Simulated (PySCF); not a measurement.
## Group charges in `C[n+]1csc(OC(F)F)c1`

Compound: C₅H₆F₂NOS (charge +1).
SMILES with atom numbers: `[CH3:1][n+:2]1[cH:3][s:4][c:5]([O:6][CH:7]([F:8])[F:9])[cH:10]1` (hydrogens: H11, H12, H13 on C1; H14 on C3; H15 on C7; H16 on C10)

Cartesian coordinates in Å at the GFN2-xTB level; atoms count from 1:
```xyz
16
C5H6F2NOS angstrom
C     -2.7725   -0.2467    0.3052
N     -1.3995    0.1084    0.0468
C     -0.9996    1.3045   -0.3349
S      0.6735    1.4309   -0.5482
C      0.8371   -0.2388   -0.0817
O      2.0001   -0.9123   -0.0202
C      3.1716   -0.2144   -0.1426
F      3.2511    0.7347    0.8036
F      3.2151    0.4333   -1.3193
C     -0.3815   -0.7814    0.1994
H     -3.0348   -1.1471   -0.2503
H     -3.4335    0.5632    0.0058
H     -2.9131   -0.4446    1.3692
H     -1.6718    2.1280   -0.4968
H      4.0129   -0.9150   -0.0586
H     -0.5628   -1.7937    0.5112
```

Atomic charges (e) from the PBE0/pcSseg-1 density (PySCF):

```tsv
atom	Mulliken	IAO	Hirshfeld	ESP-fitted
C1	-0.0568	-0.3230	-0.0186	-0.3842
N2	-0.5761	+0.0252	+0.0579	+0.2226
C3	+0.0995	-0.1671	+0.0535	-0.2227
S4	+0.4524	+0.5113	+0.2612	+0.3037
C5	-0.0563	+0.0707	+0.0751	+0.1412
O6	-0.4172	-0.2801	-0.0808	-0.2521
C7	+0.6929	+0.5932	+0.2322	+0.4591
F8	-0.2678	-0.2788	-0.0810	-0.1812
F9	-0.2701	-0.2803	-0.0760	-0.1765
C10	+0.3241	-0.1042	+0.0077	-0.1811
H11	+0.1780	+0.1964	+0.0877	+0.1968
H12	+0.1648	+0.1918	+0.0879	+0.1885
H13	+0.1824	+0.1966	+0.0868	+0.1962
H14	+0.2051	+0.2261	+0.1085	+0.2861
H15	+0.1670	+0.2042	+0.0959	+0.1599
H16	+0.1782	+0.2180	+0.1021	+0.2436
```

Q: Cut each of the bonds C1–N2, O6–C5 and C7–O6 in turn and sum the charges on the side of the atom named first.

A: In e; the other side holds the total charge, +1, less this:

```json
{"bond cut": "C1–N2", "piece": "CH3", "atoms": "4", "Mulliken": "+0.468", "IAO": "+0.262", "Hirshfeld": "+0.244", "ESP-fitted": "+0.197"}
{"bond cut": "O6–C5", "piece": "CHF2O", "atoms": "5", "Mulliken": "-0.095", "IAO": "-0.042", "Hirshfeld": "+0.090", "ESP-fitted": "+0.009"}
{"bond cut": "C7–O6", "piece": "CHF2", "atoms": "4", "Mulliken": "+0.322", "IAO": "+0.238", "Hirshfeld": "+0.171", "ESP-fitted": "+0.261"}
```

Extremes among these pieces. Mulliken: lowest CHF2O at O6, highest CH3 at C1; IAO: lowest CHF2O at O6, highest CH3 at C1; Hirshfeld: lowest CHF2O at O6, highest CH3 at C1; ESP-fitted: lowest CHF2O at O6, highest CHF2 at C7.

Q: Do the schemes agree better on the pieces than on the single atoms at the cuts?

A: The spread between schemes averages 0.202 e for the pieces and 0.388 e for the atoms named first; it is smaller for the piece at 3 of the 3 cuts. On average they agree better on the pieces. The sign differs between schemes (beyond ±0.03 e) for CHF2O at O6.

The structure is a single GFN2-xTB conformer in the gas phase; no vibrational or solvent corrections.

Run time: the PBE0/pcSseg-1 NMR shielding run behind this (16 atoms in its input) took 23 s (wall time) on one thread of AMD EPYC 9R45, with a peak memory of 0.92 GiB. The host was shared, so the time is rough.
